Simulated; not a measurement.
`C#CC[SiH](F)Cl` + `S[SiH2]Cl` → `F[SiH](Cl)S[SiH2]Cl` + `C#CC`  (ligand exchange at the Si–C bond)

Calculated with an electronic-structure code (gas phase, PBE0-D4/def2-TZVP geometries, no zero-point term in ΔE). CCSD(T)/CBS is the MP2 limit (def2-TZVPP, def2-QZVPP) plus CCSD(T) − MP2 in def2-TZVPP, frozen cores. This one scheme is used for every species. DFT in def2-TZVPP. B3LYP here is the variant with VWN-RPA as its local correlation; programs differ in this. Each species was taken in one conformer, which may not be the lowest.

`C#CC[SiH](F)Cl`:

```xyz
10

C     1.876    1.184    0.847
C     1.213    0.511    0.106
C     0.355   -0.286   -0.741
Si   -1.363   -0.381   -0.013
F    -2.297   -1.135   -1.060
Cl   -1.339   -1.466    1.708
H     2.478    1.776    1.495
H     0.746   -1.302   -0.860
H     0.276    0.152   -1.743
H    -1.945    0.946    0.260
```

`S[SiH2]Cl`:

Cartesian coordinates in Å:
```
S -0.074 -0.712 1.547
Si 0.334 0.212 -0.317
Cl -0.936 1.772 -0.731
H -1.227 -1.266 1.135
H 0.196 -0.750 -1.431
H 1.708 0.743 -0.203
```

`F[SiH](Cl)S[SiH2]Cl`:

```xyz
9

F     0.436    0.079   -1.944
Si   -0.056    1.280   -1.028
Cl    1.604    2.249   -0.373
S    -1.247    0.543    0.556
Si   -0.256   -1.296    1.007
Cl    1.620   -1.002    1.765
H    -0.869    2.205   -1.832
H    -0.130   -2.140   -0.197
H    -1.103   -1.917    2.046
```

`C#CC`:

```xyz
7

C    -0.819   -1.471    0.234
C    -0.241   -0.433    0.069
C     0.457    0.821   -0.131
H    -1.332   -2.392    0.381
H     0.738    1.267    0.826
H     1.369    0.671   -0.714
H    -0.172    1.537   -0.665
```

```tsv
level	ΔE (eV)
ωB97X-V	-0.61
B3LYP	-0.56
```

**Question.** What does CCSD(T)/CBS give? (Best estimate.)

**Answer.** Computed: -0.62 eV. The listed levels differ from it by 0.01, 0.06 eV.

Largest T1 diagnostic among the species: 0.011.

The D4 term adds −0.08 eV with B3LYP and −0.05 eV with PBE0; it sums over pairs of atoms, weighted by their polarisabilities, and B3LYP, whose exchange is more repulsive, gets the larger term.

CCSD(T)/CBS has its own doubt, a few kJ/mol and more with outer-core shells, so smaller differences from it don't rank the levels.

Wall-clock times of runs on species here (6 to 10 atoms): PBE0-D4/def2-TZVPP single point (4 runs), 0.75 to 4.9 s each on 2 to 4 threads, plus one NVIDIA H100 GPU for one of the runs; MP2/def2-QZVPP single point (3 runs), 6 to 11 s each on 2 to 4 threads, plus one NVIDIA H100 GPU for one of the runs; CCSD(T)/def2-TZVPP single point (4 runs), 6.5 to 67 s each on 2 to 4 threads, plus one NVIDIA H100 GPU for one of the runs; PBE0-D4/def2-TZVP vibrational analysis (2 runs), 21 to 44 s each on 2 to 4 threads. They ran on various AMD EPYC and Arm Neoverse processors (where recorded). Some hosts and some GPUs were shared, so the times are rough. The program was a development build.
